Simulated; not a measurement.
Values are calculated unless marked as measured or tabulated.
Valence configurations of Cm I (all share [Rn]). Code: a radial shooting solver on a logarithmic mesh with Libxc functionals. Model: scalar-relativistic Kohn-Sham, PBE, spin-polarised, spherical densities, finite nucleus; open shells are filled with parallel spins first (spin-orbit coupling, left out, can overturn this in heavy ions); Fermi nuclear charge, rms radius 5.8153 fm. Energies are relative to 5f7 6d1 7s2; eigenvalues in eV for spin up.

[
 {"valence": "5f7 6d1 7s2", "E (eV)": "0.000", "moment (Bohr magnetons)": "8", "e(5f)": "-8.198", "e(6d)": "-2.458", "e(7p)": "-", "e(7s)": "-4.792"},
 {"valence": "5f6 6d2 7s2", "E (eV)": "7.158", "moment (Bohr magnetons)": "8", "e(5f)": "-11.937", "e(6d)": "-3.463", "e(7p)": "-", "e(7s)": "-5.310"},
 {"valence": "5f7 7s2 7p1", "E (eV)": "1.620", "moment (Bohr magnetons)": "8", "e(5f)": "-10.891", "e(6d)": "-", "e(7p)": "-2.190", "e(7s)": "-6.157"},
 {"valence": "5f7 6d1.5 7s1.5", "E (eV)": "0.668", "moment (Bohr magnetons)": "9", "e(5f)": "-7.660", "e(6d)": "-2.291", "e(7p)": "-", "e(7s)": "-4.750"},
 {"valence": "5f7.5 6d0.5 7s2", "E (eV)": "-0.587", "moment (Bohr magnetons)": "7", "e(5f)": "-6.232", "e(6d)": "-1.897", "e(7p)": "-", "e(7s)": "-4.456"},
 {"valence": "5f5 6d1 7s2 7p2", "E (eV)": "25.187", "moment (Bohr magnetons)": "8", "e(5f)": "-21.677", "e(6d)": "-8.342", "e(7p)": "-3.299", "e(7s)": "-8.536"},
 {"valence": "5f7 6d1 7s1 7p1", "E (eV)": "2.413", "moment (Bohr magnetons)": "10", "e(5f)": "-9.569", "e(6d)": "-3.722", "e(7p)": "-2.063", "e(7s)": "-5.949"},
 {"valence": "5f7 6d2 7s1", "E (eV)": "1.142", "moment (Bohr magnetons)": "10", "e(5f)": "-7.125", "e(6d)": "-2.102", "e(7p)": "-", "e(7s)": "-4.666"},
 {"valence": "5f8 6d1 7s1", "E (eV)": "1.245", "moment (Bohr magnetons)": "8", "e(5f)": "-3.650", "e(6d)": "-1.270", "e(7p)": "-", "e(7s)": "-4.152"}
]

NIST lists [Rn] 5f7 6d1 7s2 as the ground configuration; this level of theory puts 5f7.5 6d0.5 7s2 lower, by 0.587 eV. The energies are those of spherical high-spin densities, not of single terms. No valid solution was reached for [Rn] 5f8 6d2.

Cost: 10 timed runs behind this (1 unconverged or failed) lasted 0.37 to 3.5 s of wall time each (median 0.38 s), on one thread (processor not recorded).
